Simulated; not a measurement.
Total energies of the cluster B2C3 from the program at B97M-V/def2-TZVP, gas phase (1 Eh = 27.2114 eV = 2625.5 kJ/mol). The reference geometry is relaxed at r2SCAN-D4/def2-SVP.

Cartesian coordinates in Å:
```
B -1.0141 0.5244 0.2726
B 0.0578 0.5246 -1.0484
C 1.1592 -0.3287 -0.8196
C -0.5618 -0.3267 1.3044
C 0.3588 -0.3936 0.2911
```

```json
{"state": "charge 0 singlet", "geometry": "reference", "energy (Eh)": "-163.78471"}
{"state": "charge 1 doublet", "geometry": "reference", "energy (Eh)": "-163.44941"}
{"state": "charge 0 triplet", "geometry": "relaxed at r2SCAN-D4/def2-SVP", "energy (Eh)": "-163.77044"}
{"state": "charge 0 quintet", "geometry": "relaxed at r2SCAN-D4/def2-SVP", "energy (Eh)": "-163.70474"}
{"state": "free B atom (doublet)", "geometry": "–", "energy (Eh)": "-24.66764"}
{"state": "free C atom (triplet)", "geometry": "–", "energy (Eh)": "-37.85881"}
```

Problem. Work out the vertical ionisation energy to the doublet.

Solution. E(charge 1 doublet) − E(charge 0 singlet) = -163.44941 − (-163.78471) = 0.33530 Eh = 9.12 eV. For comparison, −ε of the highest occupied level is 6.16 eV at this level, 2.96 eV less.

Problem. Which of the charge 0 states is lowest, and how far above it are the others?

Solution. The singlet. triplet: -163.77044 − (-163.78471) = 0.01427 Eh = 37.5 kJ/mol; quintet: -163.70474 − (-163.78471) = 0.07997 Eh = 210.0 kJ/mol.

Problem. What is the binding energy per atom against free atoms?

Solution. Atoms: 2 × (-24.66764) + 3 × (-37.85881) = -162.91171 Eh. Binding: -162.91171 − (-163.78471) = 0.87300 Eh = 23.76 eV, or 4.75 eV for each of 5 atoms (no zero-point energy, no counterpoise term).

The structure comes from a short search, and lower isomers may exist.

Cost: 4 timed runs behind this (B97M-V/def2-TZVP single point; inputs of 5 atoms) needed 5.5 to 11 s of wall time each, on 2 threads of Arm Neoverse V1. Launch command: `dft run in.yaml --threads 2 --pin off --events-out ev --progress --plain --max-ram 4352MiB`. The hosts were shared with other jobs. The program was a development build.
